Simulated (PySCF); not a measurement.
Isomers of C3H12GeSi, mass 149.992 u with the commonest isotopes. The calculation used PBE0-D3(BJ)/def2-SVP geometry optimisation, gas phase (PySCF 2.14.0). One conformer each, none proved a minimum here; rigid rotors.

Task: Order these by out-of-plane moment Σ m c² = (Ia + Ib − Ic)/2, smallest first.
A. `[CH3:1][GeH2:2][C@H:3]([CH3:4])[SiH3:5]` with C1–Ge2–C3–C4 62°
B. `[CH3:1][CH2:2][Ge@H:3]([CH3:4])[SiH3:5]` with C1–C2–Ge3–C4 63°
C. Si(GeH3)Me3, `C[Si](C)(C)[GeH3]`
D. `[CH3][Ge]([CH3])([CH3])[SiH3]` (Ge(SiH3)Me3)

Result: B (51.67 u·Å²), A (59.32 u·Å²), C (83.93 u·Å²), D (88.84 u·Å²).

Task: Order these by dipole moment, largest first.
A. Si(GeH3)Me3 (`C[Si]([GeH3])(C)C`)
B. Ge(SiH3)Me3, `[CH3][Ge]([CH3])([CH3])[SiH3]`
C. `[CH3:1][GeH2:2][C@H:3]([CH3:4])[SiH3:5]` with C1–Ge2–C3–C4 62°

Result: A (1.46 D), B (1.17 D), C (0.76 D).

Task: Order these by rotational constant B, largest first.
A. `[CH3:1][GeH2:2][C@H:3]([CH3:4])[SiH3:5]` with C1–Ge2–C3–C4 62°
B. `[CH3:1][CH2:2][Ge@H:3]([CH3:4])[SiH3:5]` with C1–C2–Ge3–C4 63°
C. `[CH3][Ge]([CH3])([CH3])[SiH3]` (Ge(SiH3)Me3)
D. `C[Si](C)(C)[GeH3]` (Si(GeH3)Me3)

Result: B (1881 MHz), C (1760 MHz), A (1465 MHz), D (1291 MHz).

```tsv
SMILES	point group	Ia (u·Å²)	Ib (u·Å²)	Ic (u·Å²)	κ	μa (D)	μb (D)	μc (D)
[CH3][GeH2][C@H](C)[SiH3]	C1	151.83	344.87	378.06	-0.87	0.23	0.62	0.37
[CH3][Ge]([CH3])([CH3])[SiH3]	–	178.04	287.13	287.49	-1.00	1.17	0.00	0.00
C[CH2][Ge@H]([CH3])[SiH3]	C1	193.20	268.71	358.56	-0.22	1.04	0.23	0.26
C[Si](C)(C)[GeH3]	near C3v	167.96	391.53	391.62	-1.00	1.46	0.00	0.01
```

Cost: 4 timed runs behind this (PBE0-D3(BJ)/def2-SVP geometry optimisation; inputs of 17 atoms) took 37 s to 2.7 min of wall time each, on one thread of AMD EPYC 9R45 or Intel Xeon at 2.5 GHz (where recorded). Some hosts were shared, so the times are rough.
